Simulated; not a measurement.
Calculated with an electronic-structure code (gas phase, PBE0-D4/def2-TZVP geometries, no zero-point term in ΔE). CCSD(T)/CBS adds triple-zeta CCSD(T) − MP2 to the extrapolated MP2 energy (def2 sets, frozen cores). Functionals use def2-TZVPP. B3LYP here is the variant with VWN-RPA as its local correlation; programs differ in this. One conformer a species, not always the lowest.

`CCN(C)C` + `[CH3][Al]([SiH3])[Cl]` → `C[CH2][Al]([SiH3])[Cl]` + `CN(C)C`  (formal exchange of groups at a C–C bond)

```csv
level,ΔE (eV)
B2PLYP,0.19
B3LYP,0.18
MP2/def2-TZVPP,0.21
SCS-MP2/def2-TZVPP,0.20
CCSD(T)/def2-TZVPP,0.21
SCS-MP2/def2-QZVPP,0.20
MP2/CBS(def2),0.22
CCSD/CBS(def2),0.21
```

Task: What does CCSD(T)/CBS give? (Best estimate.)

Result: Computed: +0.21 eV. The listed levels differ from it by -0.02, -0.03, 0.00, -0.01, 0.00, -0.01, 0.01, 0.00 eV.

Largest T1 diagnostic among the species: 0.011.

In def2-TZVPP, CCSD(T) changes the Hartree–Fock value by +0.03 eV (the triples alone add +0.00 eV) and MP2 changes it by +0.04 eV.

CCSD(T)/CBS has its own doubt, a few kJ/mol and more with outer-core shells, so smaller differences from it don't rank the levels.

Wall-clock times of runs on species here: PBE0-D4/def2-TZVP vibrational analysis (3 runs), 76 s to 3.3 min each. They ran on 2 to 4 threads of Intel Xeon Platinum 8488C (where recorded), plus one NVIDIA H100 GPU for one of the runs. Some shared hosts and GPUs; development build.
